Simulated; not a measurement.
Species: the uranium ion U2+. Configuration: [Rn] 5f2 6d1 7p1 (not the ground configuration).

Method: Dirac Kohn-Sham, PBEsol, spin-unpolarised, spherical densities, finite nucleus; open shells fill j = l - 1/2 first; Fermi nuclear charge, rms radius 5.8571 fm; computed with a radial shooting solver on a logarithmic mesh with Libxc functionals.

Energy parts (eV):
part                       energy
total                  -763472.02
kinetic                 933430.27
electron-nucleus      -1967231.87
Hartree                 283139.10
exchange-correlation    -12809.52

Orbitals (lengths in bohr, moments of r in powers of bohr; r(90%) holds 90 % of the orbital's charge):
orbital,occ.,eigenvalue (eV),<r^2>,r(90%),<1/r>,small-component weight
1s1/2,2,-115628.4,0.0002623,0.0253,122.4,1.27e-01
2s1/2,2,-21613.76,0.003862,0.0895,30.95,3.00e-02
2p1/2,2,-20866.68,0.002658,0.0775,30.94,3.02e-02
2p3/2,4,-17042.05,0.003822,0.0910,22.78,2.55e-02
3s1/2,2,-5471.146,0.02498,0.217,11.27,1.03e-02
3p1/2,2,-5126.053,0.02242,0.209,11.18,1.03e-02
3p3/2,4,-4244.985,0.02854,0.235,9.028,8.89e-03
3d3/2,4,-3689.218,0.02142,0.210,8.933,8.78e-03
3d5/2,6,-3510.334,0.02305,0.217,8.497,8.44e-03
4s1/2,2,-1408.493,0.1159,0.459,4.831,3.73e-03
4p1/2,2,-1252.049,0.1155,0.462,4.724,3.64e-03
4p3/2,4,-1022.244,0.1431,0.513,3.982,3.11e-03
4d3/2,4,-770.5767,0.1426,0.521,3.802,2.90e-03
4d5/2,6,-728.2881,0.1514,0.537,3.649,2.77e-03
4f5/2,6,-397.5311,0.1453,0.546,3.382,2.43e-03
4f7/2,8,-386.5132,0.1496,0.554,3.325,2.38e-03
5s1/2,2,-328.4644,0.4985,0.943,2.144,1.20e-03
5p1/2,2,-267.5197,0.5414,0.988,2.034,1.11e-03
5p3/2,4,-212.9752,0.6709,1.10,1.760,9.27e-04
5d3/2,4,-123.1673,0.8506,1.26,1.539,7.37e-04
5d5/2,6,-115.0398,0.9060,1.30,1.482,6.97e-04
6s1/2,2,-65.9650,2.363,2.06,0.9165,3.01e-04
6p1/2,2,-47.8937,2.915,2.31,0.8181,2.45e-04
6p3/2,4,-38.3608,3.732,2.61,0.7077,1.93e-04
5f5/2,2,-22.2825,2.216,2.15,0.9743,3.25e-04
5f7/2,0,-21.3457,2.323,2.21,0.9520,3.12e-04
6d3/2,1,-17.5218,7.244,3.74,0.5047,9.95e-05
6d5/2,0,-16.6922,7.802,3.88,0.4847,9.24e-05
7p1/2,1,-12.6910,17.26,5.59,0.3202,4.46e-05
7p3/2,0,-11.1924,21.12,6.16,0.2876,3.75e-05

The highest occupied level is 7p1/2 at -12.691 eV. The configuration is held as typed, so some empty levels lie below it. The density falls to 0.001 e/bohr^3 at r = 4.71 bohr. Summed over all electrons, <r^2> = 73.07 bohr^2, which gives a Langevin (diamagnetic) susceptibility term of -57.9 x 10^-6 cm^3/mol. The electron density at the nucleus is 6.126e+06 e/bohr^3.

Run time: the run behind this needed 0.17 s of wall time on one thread (processor not recorded).
